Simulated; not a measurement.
The numbers below are computed, except where a source is named.
The aluminium ion Al10+, configuration [He] 2s1.

Level of theory: scalar-relativistic Kohn-Sham, PBE, spin-polarised, spherical densities, finite nucleus; open shells are filled with parallel spins first; Fermi nuclear charge, rms radius 3.061 fm (a radial shooting solver on a logarithmic mesh with Libxc functionals).

Energy parts (hartree):
| part | energy |
|---|---|
| total | -177.52016 |
| kinetic | 178.21802 |
| electron-nucleus | -368.40993 |
| Hartree | 21.63752 |
| exchange-correlation | -8.96577 |

Orbitals (lengths in bohr, moments of r in powers of bohr; <r^-3> diverges for s and p1/2):
1s up: occ. 1; eigenvalue (hartree) -71.43269; <1/r> 12.71
1s down: occ. 1; eigenvalue (hartree) -71.31540; <1/r> 12.71
2s up: occ. 1; eigenvalue (hartree) -15.60835; <1/r> 2.915
2p up: occ. 0; eigenvalue (hartree) -14.76678; <1/r> 2.838; <r^-3> 63.46
3s up: occ. 0; eigenvalue (hartree) -6.46016; <1/r> 1.253
3d up: occ. 0; eigenvalue (hartree) -6.10927; <1/r> 1.214; <r^-3> 3.255

The highest occupied level is 2s up at -424.72 eV. The spin density at the nucleus is 75.21 e/bohr^3 (1s 0.45, 2s 74.76). The electron density at the nucleus is 1495 e/bohr^3 (large components only). The density falls to 0.001 e/bohr^3 at r = 1.27 bohr. Summed over all electrons, <r^2> = 0.3406 bohr^2, which gives a Langevin (diamagnetic) susceptibility term of -0.27 x 10^-6 cm^3/mol. For comparison, the ionisation energy in NIST's Atomic Spectra Database is 442.01 eV (theoretical). In exact Kohn-Sham theory the highest level is minus the ionisation energy, but local and semilocal functionals leave it too shallow, through self-interaction and a potential that decays too fast; potentials with the right tail come closer.

Cost: the calculation behind this took 0.08 s of wall time on one thread (processor not recorded).
